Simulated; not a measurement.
Valence configurations of At. All-electron calculation, scalar-relativistic Kohn-Sham, PBE, spin-polarised, spherical densities, finite nucleus; open shells are filled with parallel spins first (spin-orbit coupling, left out, can overturn this in heavy ions); Fermi nuclear charge, rms radius 5.5391 fm. Program: a radial shooting solver on a logarithmic mesh with Libxc functionals. Energies are relative to [Hg] 6p5; eigenvalues in eV for spin up.

valence                     E (eV)  moment (Bohr magnetons)    e(4f)    e(5d)   e(6p)    e(6s)
[Hg] 6p5                     0.000                        1  -194.51  -39.666  -6.938  -19.586
[Xe] 4f14 5d10 6s1.5 6p5.5   6.376                        1  -195.39  -40.498  -7.246  -20.126
[Xe] 4f14 5d10 6s1 6p6      12.793                        1  -196.26  -41.319  -7.552  -20.657
[Xe] 4f14 5d9.5 6s2 6p5.5   16.972                        1  -197.84  -42.154  -7.323  -20.493
[Xe] 4f14 5d9 6s2 6p6       34.690                        1  -201.17  -44.624  -7.699  -21.377
[Xe] 4f13.5 5d10 6s2 6p5.5  96.470                        1  -205.56  -43.013  -7.327  -20.547
[Xe] 4f13 5d10 6s2 6p6      197.81                        1  -216.76  -46.399  -7.707  -21.491

NIST lists [Hg] 6p5 as the ground configuration; this level of theory agrees among the configurations tried. The energies are those of spherical high-spin densities, not of single terms.

Run times: 7 timed runs behind this took 0.3 to 0.33 s of wall time each (median 0.32 s), on one thread (processor not recorded).
